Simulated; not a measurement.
Reactions of CH$_{5}$F$_{2}$NOSn (`C[O][Sn]([NH2])([F])[F]`).

Isolated molecules relaxed with PBE0-D4/def2-TZVP; ΔE leaves out vibrations. CCSD(T)/CBS is the MP2 limit (def2-TZVPP, def2-QZVPP) plus CCSD(T) − MP2 in def2-TZVPP, frozen cores. This one scheme is used for every species, atoms too. DFT in def2-TZVPP. No spin–orbit coupling; open shells (•) take unrestricted orbitals. Spin–orbit coupling would lower the free atoms: a little for C, F, O; strongly for Sn. Elements past krypton have def2 core potentials. For Ge, Se, Sn outer-core shells are correlated without core-valence functions, so the limit isn't a true one: a few kJ/mol of doubt a bond, and 10 to 20 or more in all where bonds break to atoms. Scalar relativity is left out up to krypton. One conformer a species, not always the lowest.

```tsv
reaction	CCSD(T)/CBS(def2) (kcal/mol)
`C[O][Sn]([NH2])([F])[F]` → F• + `C[O][Sn]([NH2])[F]`•	117.6
`C[O][Sn]([NH2])([F])[F]` + GeH₄ → `C[O][Sn]([F])([F])[GeH3]` + NH₃	-14.6
`C[O][Sn]([NH2])([F])[F]` + H₂Se → `[NH2][Sn]([F])([F])[SeH]` + CH₃OH	-14.5
`C[O][Sn]([NH2])([F])[F]` + H–F → `[NH2][Sn]([F])([F])[F]` + CH₃OH	-4.3
`C[O][Sn]([NH2])([F])[F]` + H₂O → `C[O][Sn]([OH])([F])[F]` + NH₃	?
`C[O][Sn]([NH2])([F])[F]` + benzene → `C[O][Sn]([F])([F])[c]1ccccc1` + NH₃	0.5
`C[O][Sn]([NH2])([F])[F]` → C• + 2 F• + 5 H• + N• + O• + Sn•	938.5
`C[O][Sn]([NH2])([F])[F]` → F₂ + `C[O][Sn][NH2]`	?
`C[O][Sn]([NH2])([F])[F]` → `[F][Sn][F]` + `CON`	47.0
`C[O][Sn]([NH2])([F])[F]` + CH₃OH → `C[O][Sn]([F])([F])[O]C` + NH₃	?
```

(1) Fill in the missing values. (Best estimate.)

Largest T1 diagnostic: 0.018, for `C[O][Sn]([NH2])[F]`•.

Results:

(1) Computed: `C[O][Sn]([NH2])([F])[F]` + H₂O → `C[O][Sn]([OH])([F])[F]` + NH₃: -1.8 kcal/mol; `C[O][Sn]([NH2])([F])[F]` → F₂ + `C[O][Sn][NH2]`: +151.0 kcal/mol; `C[O][Sn]([NH2])([F])[F]` + CH₃OH → `C[O][Sn]([F])([F])[O]C` + NH₃: -1.7 kcal/mol.

Wall-clock times of runs on species here (2 to 19 atoms): PBE0-D4/def2-TZVPP single point (19 runs), 0.15 to 9 s each on 2 to 4 threads, plus one NVIDIA H100 GPU for 3 of the runs; PBE0-D4/def2-TZVP vibrational analysis (16 runs), 0.8 s to 2.9 min each on 2 to 4 threads, plus one NVIDIA H100 GPU for 4 of the runs. They ran on various AMD EPYC and Arm Neoverse processors (where recorded). Some hosts and some GPUs were shared with other jobs. The program was a development build.
